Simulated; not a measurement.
Enthalpy of formation at 298 K: 6 cases among radicals of silicon compounds with O, N or halogens, in kcal/mol, species as SMILES. Terms: UHF or UKS for open shells; valence correlation only; no dispersion term unless named; LANL2DZ with its own core potentials from Na on; spin-orbit terms left out; non-relativistic. CBS marks a two-point X^-3 extrapolation of the correlation energy; Hartree-Fock from the larger set (for Q and 5 zeta extrapolated as (X+1)exp(-9√X)). Ab initio and DFT rows: single points at B3LYP-D3(BJ) geometries, with unscaled harmonic terms from B3LYP/6-31G* at its own minima, enthalpies of formation by atomisation with measured atoms. A UHF reference is markedly spin-contaminated in at least one set, which strains HF and MP2.

Coupled cluster is a level with limits of its own, used here on species with T1 under 0.025 (0.045 for open shells) and stable references: (a) CCSD(T)/CBS(cc-pV(T+d)Z,cc-pV(Q+d)Z); (b) CCSD(T)/CBS(cc-pV(Q+d)Z,cc-pV(5+d)Z).

```csv
species,atoms,coupled cluster,difference of HF/3-21G,difference of PBE/LANL2DZ,difference of B3LYP/6-31G,difference of B3LYP-D3(BJ)/def2-TZVPD (unnamed code + dftd3),difference of B2PLYP-D3(BJ)/def2-TZVPD (unnamed code + dftd3)
[O][SiH](Cl)Cl,5,-90.6 (b),187.5,72.6,98.4,6.8,8.1
[CH2]C(=O)O[SiH3],10,-67.4 (a),342.0,41.7,79.1,-1.3,6.7
[NH][SiH2]N[SiH3],11,15.9 (a),331.6,56.4,98.7,-5.5,8.7
O[Si]([CH2])(C)O,12,-137.0 (a),366.4,58.2,100.7,6.6,15.1
C[Si](C)N,12,-1.7 (a),318.3,12.4,47.7,-5.1,8.8
[CH2][SiH]([SiH2]Cl)C,13,-7.1 (a),324.5,36.3,79.4,0.6,12.9
```

```tsv
level	cases	mean signed difference	mean absolute difference	median absolute difference	largest absolute difference
HF/3-21G	6	311.72	311.72	328.05	366.4
PBE/LANL2DZ	6	46.27	46.27	49.05	72.6
B3LYP/6-31G	6	84.00	84.00	88.90	100.7
B3LYP-D3(BJ)/def2-TZVPD (unnamed code + dftd3)	6	0.35	4.32	5.30	6.8
B2PLYP-D3(BJ)/def2-TZVPD (unnamed code + dftd3)	6	10.05	10.05	8.75	15.1
```

HF/3-21G lies above in 6 of 6 cases and within 2 kcal/mol in 0; mean signed difference 311.72 kcal/mol, mean absolute 311.72 kcal/mol (287.03 over the 3 cases of up to 11 atoms, 336.40 over the larger). These figures hold for the species listed. A straight line through its differences against the number of atoms has a slope of 19.32 kcal/mol an atom.

How the rows were picked: cases drawn at random among the computed members of the class with clean coupled-cluster diagnostics. The batch they came from held 60 cases of this property in the class: 0 with a tabulated value, 57 with clean coupled cluster alone, 3 with neither, which enter no statistics. The levels are drawn from those run on every case listed, the commonest habits more often. No case is left out for the size of its miss. Left out are saddle points of the reference geometry, anions that the best level run finds unbound, excited spin states, species near biochemistry, 298 K rows of species without real B3LYP wavenumbers, cases with under five habitual levels, runs that failed or that the program found above a lower state of the same kind, table entries that another table contradicts, and a share of species set aside by lot.
